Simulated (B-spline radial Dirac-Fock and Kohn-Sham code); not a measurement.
Form factor and incoherent scattering function of Lr⁹⁸⁺

System: lawrencium as Lr⁹⁸⁺, [He] 2s2 2p1.

The run's input, task.json:

```json
{"items": [{
  "Z": 103,
  "q": 98,
  "cfg": [[1, 0, 2], [2, 0, 2], [2, 1, 1]],
  "A": 266,
  "rrms": 5.9465,
  "do": ["scatter"],
  "s": [0.0, 0.08, 0.1, 0.12, 0.14, 0.17, 0.2, 0.24, 0.28, 0.34, 0.4, 0.48, 0.57, 0.68, 0.82, 0.98, 1.17, 1.39, 1.66, 1.99, 2.37, 2.84, 3.39],
  "pz": [0, 0.1, 0.14, 0.2, 0.29, 0.42, 0.6, 0.85, 1.2, 1.7, 2.5, 3.5, 5.1, 7.2, 10.0, 15.0, 21.0, 30.0, 43.0, 62.0, 88.0],
  "hv_scatter": [1000, 2000, 10000, 17479.3, 30000, 200000, 500000, 1000000]
}]}
```

Command: `python xray_run.py task.json out`

Calculated with a radial B-spline solver, using Dirac-Fock orbitals of the configuration average with a finite nucleus. f₀ is the Fourier transform of the spherical electron density, S the Waller-Hartree incoherent function, and s = sin θ/λ. The electron scattering factor follows from the Mott-Bethe formula f_e = 0.023934 Å⁻¹·(Z − f₀)/s².

```
s (Å⁻¹)     f₀      S  f_e (Å)
      0  5.000  0.000        –
   0.08  5.000  0.001  366.491
    0.1  4.999  0.001  234.555
   0.12  4.999  0.001  162.886
   0.14  4.999  0.002  119.671
   0.17  4.998  0.003   81.162
    0.2  4.998  0.004   58.640
   0.24  4.997  0.006   40.722
   0.28  4.996  0.008   29.919
   0.34  4.993  0.011   20.291
    0.4  4.991  0.015   14.661
   0.48  4.987  0.022   10.182
   0.57  4.981  0.031    7.221
   0.68  4.974  0.044    5.074
   0.82  4.962  0.064    3.490
   0.98  4.945  0.091    2.444
   1.17  4.922  0.128    1.715
   1.39  4.891  0.179    1.215
   1.66  4.846  0.253    0.853
   1.99  4.781  0.356    0.594
   2.37  4.695  0.492    0.419
   2.84  4.572  0.681    0.292
   3.39  4.409  0.921    0.205
```

f₀ starts at the number of electrons, 5. The sum of ⟨r²⟩ over the electrons is 0.007790 bohr². For an ion f_e diverges as s goes to zero, because of the net charge.
